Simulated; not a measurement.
Isolated molecules relaxed with PBE0-D4/def2-TZVP; ΔE leaves out vibrations. CCSD(T)/CBS is the MP2 limit (def2-TZVPP, def2-QZVPP) plus CCSD(T) − MP2 in def2-TZVPP, frozen cores. This one scheme is used for every species. DFT in def2-TZVPP. def2 core potentials past Kr. For Sn outer-core shells are correlated without core-valence functions, which leaves a few kJ/mol of doubt a bond. One conformer a species, not always the lowest.

Reaction (cleavage of the B–Sn bond): `[BH2][SnH]([CH3])[SiH3]` + orthosilicic acid → `BO[Si](O)(O)O` + `[CH3][SnH2][SiH3]`

| level | ΔE (kJ/mol) |
| --- | --- |
| PBE-D4 | -136.0 |
| r2SCAN | -142.9 |

**Question.** What does CCSD(T)/CBS give? (An estimate is asked.)

**Answer.** Computed: -136.4 kJ/mol. The listed levels differ from it by 0.4, -6.5 kJ/mol.

Largest T1 diagnostic among the species: 0.013.

In def2-TZVPP, CCSD(T) changes the Hartree–Fock value by +15.1 kJ/mol (the triples alone add +0.6 kJ/mol) and MP2 changes it by +15.9 kJ/mol.

CCSD(T)/CBS has its own doubt, a few kJ/mol and more with outer-core shells, so smaller differences from it don't rank the levels.

Wall times of runs on species here (9 to 13 atoms): PBE-D4/def2-TZVPP single point (4 runs), 2.2 to 4.8 s each; PBE0-D4/def2-TZVP vibrational analysis (3 runs), 2 to 4.1 min each. They ran on 2 to 4 threads of Arm Neoverse V1 or Intel Xeon Platinum 8559C (where recorded). Some hosts were shared, and the program was a development build.
